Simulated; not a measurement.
Question: Neutral nobelium, [Rn] 5f14 7s2. Method: non-relativistic Kohn-Sham, LDA (Slater exchange, Perdew-Wang correlation), spin-polarised, spherical densities, point nucleus; computed with a radial shooting solver on a logarithmic mesh with Libxc functionals. Every spin shell is full or empty, so the densities are truly spherical. Functionals are evaluated on that one density, not self-consistently. Rank these orbital-free kinetic functionals by their error against the exact value of the orbitals, and give that value: Thomas-Fermi, von Weizsacker, TF + vW/9, TF + vW/5, APBEK, Perdew 92, Thakkar, Pearson, PG1, DePristo-Kress.

Answer: Exact: 32775.1 hartree. From best to worst, with 100 (|E| - |E exact|)/|E exact| (equal figures are ties): APBEK +0.05, DePristo-Kress -0.20, Perdew 92 -0.63, TF + vW/9 -0.64, Pearson -0.76, Thakkar -0.84, TF + vW/5 +2.26, Thomas-Fermi -4.26, PG1 +11.29, von Weizsacker -67.41.

Time and hardware: the run behind this took 0.33 s (wall time) on one thread (processor not recorded).
